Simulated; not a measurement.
The gradient vanishes at this geometry of C3H8Si2 (point group Cs).

```xyz
13

Si     2.1686     0.2332    -0.2235
C     -1.2931     0.6416     0.3982
C     -1.2882    -0.4049    -0.6471
C     -0.8198    -0.7802     0.7773
Si     0.9309    -1.2441     1.2502
H      3.6410     0.0381    -0.0208
H      1.9040    -0.0143    -1.6856
H      1.8956     1.6945     0.0201
H     -2.2493     0.9474     0.8246
H     -0.5382     1.4268     0.3589
H     -2.2410    -0.8361    -0.9569
H     -0.5299    -0.3631    -1.4288
H     -1.5803    -1.3389     1.3332
```
Charge 0, spin multiplicity 1.

Question: Is this stationary point a minimum or a saddle point for PBE/def2-TZVP, restricted as run? Give the evidence from the Hessian.

Answer: Saddle of order 2, 97i, 59i cm⁻¹. Vibrational wavenumbers (cm⁻¹): 97i, 59i, 140, 176, 274, 339, 372, 491, 598, 745, 781, 822, 828, 877, 892, 916, 992, 1016, 1038, 1084, 1163, 1195, 1258, 1420, 1444, 2097, 2109, 2148, 3047, 3065, 3068, 3143, 3158. The lowest imaginary mode moves mainly H7, H8, H6. Stepping along it and relaxing lowers the energy by 1.29 kcal/mol: the bonds are kept (that point against this one: C–C 1.50/1.58 against 1.48/1.55 Å; sorted bond angles differing by up to 30°; C–C–C–Si torsions 69/133° against 113°), and the point group is then C1 (minimum). Another start of this set ends 24.4 kcal/mol lower than the final point (C1C[Si][SiH2]C1; C1).
